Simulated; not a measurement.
Reactions of `ClB(Cl)Br`.

Gas-phase electronic energies from the program, PBE0-D4/def2-TZVP geometries. CBS: MP2 limit from def2 TZ/QZ plus the TZ coupled-cluster correction, frozen cores. This one scheme is used for every species. Functionals use def2-TZVPP. def2 core potentials past Kr. For Br, Hf, Sn outer-core shells are correlated without core-valence functions, which leaves a few kJ/mol of doubt a bond. Scalar relativity is left out up to krypton. One conformer a species, not always the lowest. Close contacts that the SMILES don't draw, and that count in the energies: Al···Cl 2.46 Å in `Cl[CH2][AlH][Cl]`.

| reaction | ωB97X-V (kJ/mol) | CCSD/CBS(def2) (kJ/mol) | CCSD(T)/CBS(def2) (kJ/mol) |
| --- | --- | --- | --- |
| `ClB(Cl)Br` + `CC[SiH2]Br` → `CB(Cl)Br` + `ClC[SiH2]Br` | 88 | 88 | 89 |
| `ClB(Cl)Br` + `BCC(F)Cl` → `ClB(Cl)Cl` + `BCC(F)Br` | -12 | -10 | -10 |
| `ClB(Cl)Br` + H₂O → `OB(Cl)Cl` + HBr | -70 | -63 | -60 |
| `ClB(Cl)Br` + `[NH2][Hf]([Cl])([Cl])[Cl]` → `NB(Cl)Br` + `[Cl][Hf]([Cl])([Cl])[Cl]` | -137 | -139 | -137 |
| `ClB(Cl)Br` + `Br[SiH]1CCO1` → `ClB(Br)Br` + `Cl[SiH]1CCO1` | 6 | 4 | 4 |
| `ClB(Cl)Br` + `C[CH2][Al]([OH])[SH]` → `CCB(Cl)Br` + `[OH][Al]([SH])[Cl]` | -109 | -113 | -110 |
| `ClB(Cl)Br` + `[SiH3]O[CH2][AlH][Cl]` → `[SiH3]OB(Cl)Br` + `Cl[CH2][AlH][Cl]` | -103 | -111 | -109 |
| `ClB(Cl)Br` + `F[Si](F)(F)[SnH3]` → `F[Si](F)(F)B(Cl)Cl` + `[Br][SnH3]` | -5 | -6 | -4 |
| `ClB(Cl)Br` + `F[C@H]1B[C@@H]1F` → `FB(Cl)Br` + `F[C@H]1B[C@@H]1Cl` | -88 | -94 | -92 |
| `ClB(Cl)Br` + `CCO` → `CCOB(Cl)Cl` + HBr | -78 | -75 | -73 |

Largest T1 diagnostic: 0.014, for `[Cl][Hf]([Cl])([Cl])[Cl]`.

Wall times of runs on species here (2 to 12 atoms): PBE0-D4/def2-TZVPP single point (30 runs), 0.2 to 39 s each on 2 to 4 threads, plus one NVIDIA H100 GPU for one of the runs; PBE0-D4/def2-TZVP vibrational analysis (23 runs), 0.8 s to 3.4 min each on 2 to 4 threads, plus one NVIDIA H100 GPU for one of the runs. They ran on various AMD EPYC, Arm Neoverse and Intel Xeon processors (where recorded). Some hosts and some GPUs were shared with other jobs. The program was a development build.
